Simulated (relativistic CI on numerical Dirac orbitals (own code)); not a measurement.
## One change at a time: No LXVIII

Base calculation: Dirac-Coulomb-Breit CI, orbitals from a KLI potential per configuration, model QED (radiative potential, 1s self-energy scaled to tabulated hydrogen-like ionisation energies), unscaled Slater integrals.

Configurations in the expansion (outside the closed core [Ar] 3d10): 4s2.4p5, 4s2.4p4.4d, 4s.4p6, 4s2.4p4.4f, 4s.4p5.4d, 4s.4p5.4f, 4s2.4p3.4d.4f, 4s.4p4.4d2, 4p6.4d, 4p6.4f, 4s.4p4.4f2, 4s2.4p4.5s, 4p5.4d.4f, 4s2.4p3.4f.5s, 4s2.4p4.5p, 4s.4p4.4d.5s, 4p6.5s, 4s2.4p4.5d, 4s.4p5.5s, 4s2.4p4.5f, 4s2.4p4.5g, 4s.4p5.5p, 4p5.4f.5s, 4s.4p5.5d, 4s2.4p4.6s, 4s.4p5.5f, 4s2.4p4.6p, 4s2.4p3.4d2, 4s2.4p2.4d3, 4s2.4p2.4d2.4f, 4s.4p3.4d3, 4s.4p3.4d2.4f, 4s2.4p2.4d2.5s, 4p5.4d2, 4p4.4d3, 4p4.4d2.4f, 4p4.4d2.5s, 4p5.4d.5s, 4p4.4d.4f.5s, 4p4.4d.5s2, 4s2.4p3.5s2, 4s2.4p2.4d.5s2, 4s2.4p2.4f.5s2, 4s.4p3.4d.5s2, 4s.4p3.4f.5s2. Double excitations out of closed p, d and f shells are left out; levels of such configurations are missing from the list, as are those of other unlisted configurations, and high levels can miss mixing partners. These lack a partner that the ground configuration has and come out too high: 4s2.4p4.5p, 4s2.4p4.5d, 4s.4p5.5s, 4s2.4p4.5f, 4s2.4p4.5g.

Variants: (1) P86 correlation estimate; (2) configuration mixing switched off; (3) only the first 3 configurations. Shifts of the energy above 4s2.4p5 2P°_3/2, in eV, for the lowest level and the first level of each name with at least 55 % of one term (blank where a level changes its place among those of its configuration and J or its character, or is not in the variant):

```tsv
Level	Base	Δ(1)	Δ(2)	Δ(3)
4s2.4p5 2P°_3/2	0.000	0.000	0.000	0.000
4s2.4p4.4d 2D_3/2	275.062	+0.241	+0.102	+0.102
4s2.4p4.4d 4F_9/2	360.743	+0.240	-0.663	-0.663
4s2.4p4.4d 2P_1/2	367.981	+0.241	+1.500	+0.254
4s2.4p4.4d 2D_5/2	381.674	+0.242	-0.017	-0.017
4s2.4p5 2P°_1/2	540.141	+0.010	+1.888	+1.888
4s2.4p4.4f 4G°_11/2	698.176	+1.908	+0.581	
4s2.4p4.4f 2F°_7/2	707.712	+1.871	+0.413	
4s.4p6 2S_1/2	734.471	+0.063	+13.658	+1.313
4s2.4p4.4d 4D_1/2	785.615	+0.243	+0.502	+1.106
4s2.4p4.4d 2G_7/2	799.963	+0.249	+1.395	+1.395
```

At this charge energies of transitions that change n are usually good to better than 1 %, and those within a shell (Δn = 0) to a few per cent.

Ionisation energy from the two ground configurations alone: base 4934.2 eV; P86 correlation estimate 4936.21 eV. The NIST ASD value (theoretical) is 4930 eV.

LS names give the leading component of a level, which can be under half, so a name can repeat, a term be missing and a line seem to break the LS rules.

Timing: 4 timed runs behind this needed 0.12 to 18 s of wall time each, on one thread of Arm Neoverse V1. The hosts were shared with other jobs, which can slow a run.
